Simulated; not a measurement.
Calculated with an electronic-structure code (gas phase, PBE0-D4/def2-TZVP geometries, no zero-point term in ΔE). CBS: MP2 limit from def2 TZ/QZ plus the TZ coupled-cluster correction, frozen cores. This one scheme is used for every species. DFT in def2-TZVPP. Elements past krypton have def2 core potentials. For Sn outer-core shells are correlated without core-valence functions, which leaves a few kJ/mol of doubt a bond. Each species was taken in one conformer, which may not be the lowest.

Consider the ligand exchange at the Sn–C bond: `[OH][SnH]([Cl])[CH2]F` + HCl → `[OH][SnH]([Cl])[Cl]` + `CF`.

`[OH][SnH]([Cl])[CH2]F`:

Z-matrix (Å, degrees):
```
Sn
Cl 1 2.336
C 1 2.155 2 109.2
O 1 1.956 2 105.9 3 111.4
H 1 1.702 2 107.0 3 -129.4
F 3 1.381 1 110.2 2 -124.1
H 3 1.093 1 108.6 2 116.3
H 3 1.092 1 109.8 2 -3.9
H 4 0.960 1 114.2 2 47.9
```

HCl:

```xyz
2

Cl    0.503   -0.255    0.301
H    -0.503    0.255   -0.301
```

`[OH][SnH]([Cl])[Cl]`:

Cartesian coordinates in Å:
```
O -0.914 -0.099 1.293
Sn 0.426 0.174 -0.081
Cl -0.526 1.403 -1.790
Cl 0.957 -1.880 -0.996
H -1.707 -0.542 0.977
H 1.766 0.944 0.597
```

`CF`:

```xyz
5

C    -0.049    0.008   -0.035
F     1.056   -0.170    0.765
H    -0.854    0.445    0.560
H    -0.364   -0.961   -0.431
H     0.210    0.678   -0.858
```

| level | ΔE (kcal/mol) |
| --- | --- |
| r2SCAN0-D4 | -30.4 |
| B2PLYP | -29.8 |

What does CCSD(T)/CBS give? (Best estimate.)

Computed: -29.2 kcal/mol. The listed levels differ from it by -1.2, -0.6 kcal/mol.

Largest T1 diagnostic among the species: 0.012.

Leaving LDA and LC-ωPBE aside and taking each functional with its dispersion term where it has one, the values, not all of them listed here, spread over 3.9 kcal/mol, from BHLYP-D4 to revPBE-D4. LDA lies +1.7 kcal/mol from PBE without D4. From BLYP to BHLYP (50 % exact exchange), in def2-TZVPP and without D4, ΔE moves by −3.0 kcal/mol.

CCSD(T)/CBS has its own doubt, a few kJ/mol and more with outer-core shells, so smaller differences from it don't rank the levels.

Wall times of runs on species here (2 to 9 atoms): revPBE-D4/def2-TZVPP single point (4 runs), 0.2 to 4.8 s each; BHLYP-D4/def2-TZVPP single point (4 runs), 0.25 to 6.5 s each; r2SCAN0-D4/def2-TZVPP single point (4 runs), 0.55 to 9 s each; PBE0-D4/def2-TZVP relaxation (4 runs), 0.65 to 95 s each. They ran on 2 to 4 threads of Arm Neoverse V2 (where recorded). Some hosts were shared with other jobs. The program was a development build.
